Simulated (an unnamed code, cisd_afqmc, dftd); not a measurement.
Species: SiHF2, charge 0, doublet. SiHF2 (SMILES F[SiH]F, doublet).
B3LYP-D3(BJ)/def2-TZVP minimum from the unnamed code:
```
Si
F 1 1.5990
F 1 1.5990 2 107.23
H 1 1.4916 2 107.47 3 -115.28
```
Charge 0, spin multiplicity 2.

Wanted: enthalpy of formation at 298 K (by atomisation, with harmonic B3LYP-D3(BJ) thermal terms and the atoms' measured values of the G2/97 table; no spin-orbit terms), in kJ/mol. Open shells are spin-unrestricted; no spin-orbit coupling. Correlated methods leave the cores frozen. Rows without X2C or -DK are non-relativistic. AFQMC is phaseless with a CISD trial state; ± is one standard error, without the phaseless bias. Outlying blocks are dropped, and bars are widened where a walk drifts. Over all cases where full CI ran beside it in this data, AFQMC minus full CI had a median of +0.1 mEh and passed +0.4 mEh in a tenth of the cases. CBS(X,Y): correlation extrapolated as X^-3, Hartree-Fock from the larger set (Q,5: extrapolated as (X+1)exp(-9√X)). A bracket is a step between two methods taken in the basis named. Functionals run without relativity, which enters their misses. Double hybrids freeze cores in their MP2 part. 'core' is core correlation in cc-pwCVTZ (1s frozen past Ne), 'X2C' scalar relativity in cc-pVTZ-DK, both at CCSD(T). For partners of very few electrons the exact lower level stands in for a higher one.

```
level                                                                                        program  enthalpy of formation at 298 K (kJ/mol)  difference against the last row
------------------------------------------------------------------------------------  --------------  ---------------------------------------  -------------------------------
HF/cc-pV(Q+d)Z                                                                               unnamed                                   -239.6                            358.4
r2SCAN-D3(BJ)/def2-TZVPD                                                             unnamed + dftd3                                   -598.6                             -0.6
B3LYP/def2-TZVPD                                                                             unnamed                                   -569.2                             28.8
B2PLYP-D3(BJ)/def2-TZVPD                                                             unnamed + dftd3                                   -578.4                             19.6
B2GP-PLYP-D3(BJ)/def2-TZVPD                                                          unnamed + dftd3                                   -577.0                             21.0
B2GP-PLYP/def2-TZVPD                                                                         unnamed                                   -573.8                             24.2
MP2/CBS(cc-pV(T+d)Z,cc-pV(Q+d)Z)                                                             unnamed                                   -661.3                            -63.3
MP2/CBS(cc-pV(Q+d)Z,cc-pV(5+d)Z)                                                             unnamed                                   -664.2                            -66.2
CCSD/cc-pV(Q+d)Z                                                                             unnamed                                   -558.1                             39.9
CCSD/CBS(cc-pV(T+d)Z,cc-pV(Q+d)Z)                                                            unnamed                                   -574.9                             23.1
CCSD(T)/CBS(cc-pV(Q+d)Z,cc-pV(5+d)Z)                                                         unnamed                                   -601.2                             -3.2
CCSDT(Q)/cc-pV(D+d)Z                                                                         unnamed                                   -407.2                            190.8
AFQMC/CISD/cc-pV(D+d)Z                                                                    cisd_afqmc                             -408.0 ± 1.2                            190.0
CCSD(T)/CBS(cc-pV(Q+d)Z,cc-pV(5+d)Z) + [CCSDT(Q) - CCSD(T)]/cc-pV(D+d)Z + core + X2C         unnamed                                   -598.0                              0.0
```
